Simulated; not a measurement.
Relaxation of GeHCl3 (start shape: square planar, second arrangement of the ligands; pre-relaxed with PBE0/def2-TZVP). Method: frozen-core MP2/def2-TZVP, restricted.

Input:
```yaml
crystal:
  periodic: [false, false, false]
  atoms:
    - { symbol: Ge, position_ang: [0.0, -0.103548, 0.0] }
    - { symbol: Cl, position_ang: [2.208333, -0.148171, 0.0] }
    - { symbol: Cl, position_ang: [0.0, 2.045654, 0.0] }
    - { symbol: Cl, position_ang: [-2.208333, -0.148171, 0.0] }
    - { symbol: H, position_ang: [0.0, -1.645763, 0.0] }
basis:
  gaussian: { orbitals: def2-TZVP }
correlation:
  method: mp2
scf:
  omitted_lower_state_checks: [cluster_reference, increment]
magnetization:
  spin_polarized: false
relax:
  f_tol: 0.004
  max_steps: 150
  escape_saddle: false
```

Output:

```
[...]
these checks for a lower state are left out or cut short: cluster_reference, increment
integrals: 0.21 GiB planned
1126 factors; integrals over basis functions are off by at most 4.2e-4 eV
mean field: 0.85 GiB planned
mean field evaluation 1: about -94000.0641 eV, gradient 2.6e1 eV
mean field evaluation 2: about -94000.2739 eV, gradient 2.7e1 eV
mean field evaluation 4: about -94002.3936 eV, gradient 2.4e0 eV
mean field evaluation 8: about -94002.4300 eV, gradient 6.6e-2 eV
mean field -94002.43007444 eV, -3454.5255881001 hartree, gradient 1.7e-6 eV, S^2 0.000000; 0 other end points of the search recorded, 0 dependent functions left out
24 core orbitals not correlated
reference -94002.43007444 eV, -3454.5255881001 hartree; 18, 18 occupied and 123, 123 virtual orbitals, 1126 factors
densities: 0.66 GiB planned
second order -21.94170999 eV of doubles, -0.00000000 eV of singles
the calculation of the forces begins
mean field evaluation 16: about -94002.1005 eV, gradient 1.7e0 eV
relax step   1: F+E_penalty+E_count = -94024.37178443 eV  Δ(F+E_penalty+E_count) = +0.000e0 eV  max|allowed force component| = 1.576e-1 eV/Å  Δτ_max = 0.0000 Å  (61 SCF iters, accepted)
these checks for a lower state are left out or cut short: starts, cluster_reference, orbital_swaps, neighbouring_geometries, increment
integrals: 0.21 GiB planned
1126 factors; integrals over basis functions are off by at most 4.1e-4 eV
mean field: 0.85 GiB planned
mean field -94002.42923959 eV, -3454.5255574198 hartree, gradient 1.1e-6 eV, S^2 0.000000; 0 other end points of the search recorded, 0 dependent functions left out
24 core orbitals not correlated
reference -94002.42923959 eV, -3454.5255574198 hartree; 18, 18 occupied and 123, 123 virtual orbitals, 1126 factors
densities: 0.66 GiB planned
second order -21.94513388 eV of doubles, -0.00000000 eV of singles
the calculation of the forces begins
relax step   2: F+E_penalty+E_count = -94024.37437346 eV  Δ(F+E_penalty+E_count) = -2.589e-3 eV  max|allowed force component| = 3.851e-2 eV/Å  Δτ_max = 0.0118 Å  (62 SCF iters, accepted)
these checks for a lower state are left out or cut short: starts, cluster_reference, orbital_swaps, neighbouring_geometries, increment
integrals: 0.21 GiB planned
1126 factors; integrals over basis functions are off by at most 4.1e-4 eV
mean field: 0.85 GiB planned
mean field evaluation 32: about -94002.0965 eV, gradient 1.7e0 eV
mean field -94002.42971746 eV, -3454.5255749814 hartree, gradient 1.1e-6 eV, S^2 0.000000; 0 other end points of the search recorded, 0 dependent functions left out
24 core orbitals not correlated
reference -94002.42971746 eV, -3454.5255749814 hartree; 18, 18 occupied and 123, 123 virtual orbitals, 1126 factors
densities: 0.66 GiB planned
second order -21.94481267 eV of doubles, -0.00000000 eV of singles
the calculation of the forces begins
relax step   3: F+E_penalty+E_count = -94024.37453013 eV  Δ(F+E_penalty+E_count) = -1.567e-4 eV  max|allowed force component| = 6.296e-3 eV/Å  Δτ_max = 0.0046 Å  (62 SCF iters, accepted)
these checks for a lower state are left out or cut short: starts, cluster_reference, orbital_swaps, neighbouring_geometries, increment
integrals: 0.21 GiB planned
1126 factors; integrals over basis functions are off by at most 4.1e-4 eV
mean field: 0.85 GiB planned
mean field -94002.42964946 eV, -3454.5255724824 hartree, gradient 1.1e-6 eV, S^2 0.000000; 0 other end points of the search recorded, 0 dependent functions left out
24 core orbitals not correlated
reference -94002.42964946 eV, -3454.5255724824 hartree; 18, 18 occupied and 123, 123 virtual orbitals, 1126 factors
densities: 0.66 GiB planned
second order -21.94488544 eV of doubles, -0.00000000 eV of singles
the calculation of the forces begins
relax step   4: F+E_penalty+E_count = -94024.37453490 eV  Δ(F+E_penalty+E_count) = -4.768e-6 eV  max|allowed force component| = 1.938e-3 eV/Å  Δτ_max = 0.0006 Å  (63 SCF iters, accepted)
these checks for a lower state are left out or cut short: cluster_reference, increment
integrals: 0.21 GiB planned
1126 factors; integrals over basis functions are off by at most 4.1e-4 eV
mean field: 0.85 GiB planned
mean field evaluation 64: about -94002.4296 eV, gradient 3.1e-2 eV
mean field -94002.42964946 eV, -3454.5255724824 hartree, gradient 1.1e-6 eV, S^2 0.000000; 1 other end points of the search recorded, 0 dependent functions left out
24 core orbitals not correlated
reference -94002.42964946 eV, -3454.5255724824 hartree; 18, 18 occupied and 123, 123 virtual orbitals, 1126 factors
densities: 0.66 GiB planned
second order -21.94488544 eV of doubles, -0.00000000 eV of singles
the calculation of the forces begins
Total energy: -94024.37453490 eV, -3455.3320321475 hartree
Atom 0 at     0.000000    -0.106710     0.000000 Å, force    -0.000000    -0.001878     0.000000 eV/Å
Atom 1 at     2.198669    -0.145232     0.000000 Å, force    -0.000743     0.000277    -0.000000 eV/Å
Atom 2 at    -0.000000     2.037200    -0.000000 Å, force    -0.000000     0.001938    -0.000000 eV/Å
Atom 3 at    -2.198669    -0.145232     0.000000 Å, force     0.000743     0.000277    -0.000000 eV/Å
Atom 4 at    -0.000000    -1.640026    -0.000000 Å, force    -0.000000    -0.000614     0.000000 eV/Å
Dipole moment:    -0.000000    -0.193181     0.000000 e Å
Checks for a lower state left out: cluster_reference, increment
```

Vibrations at the relaxed geometry, end of the output:

```
densities: 0.66 GiB planned
second order -21.94503896 eV of doubles, -0.00000000 eV of singles
the calculation of the forces begins
WARN: phonons: modes at or below zero, which the zero-point energy, F, S and C_V leave out: 1, the lowest at -351.61 cm⁻¹ …
Total energy: -94024.37453490 eV, -3455.3320321475 hartree
Atom 0 at     0.000000    -0.106710     0.000000 Å, force    -0.000000    -0.001879    -0.000000 eV/Å
Atom 1 at     2.198669    -0.145232     0.000000 Å, force    -0.000743     0.000277     0.000000 eV/Å
Atom 2 at     0.000000     2.037200     0.000000 Å, force     0.000000     0.001938    -0.000000 eV/Å
Atom 3 at    -2.198669    -0.145232     0.000000 Å, force     0.000743     0.000277     0.000000 eV/Å
Atom 4 at     0.000000    -1.640026     0.000000 Å, force    -0.000000    -0.000613    -0.000000 eV/Å
Dipole moment:     0.000000    -0.193181    -0.000000 e Å
Vibrations: -351.61 203.31 224.33 316.32 321.88 415.42 431.86 1012.20 2157.19 cm⁻¹, zero-point energy 0.315075 eV
Checks for a lower state left out: cluster_reference, increment
```

Outcome: the intended bonds are there, in a shape that is square planar, trans Cl/Cl, Cl/H; first-order saddle, 352i cm⁻¹. The symmetry of the start probably held the run here. Following the imaginary mode down leads 238.4 kJ/mol lower, to a minimum (same bonds, tetrahedral; C3v). Bonds are judged by distance (1.2 times the sum of covalent radii, 1.32 for bridging hydrogen, 1.5 where pieces are held stiffly; atoms across a flat four-ring of two O, N, S or halogen bridges, and doubly bridged s-block atoms, are not joined).
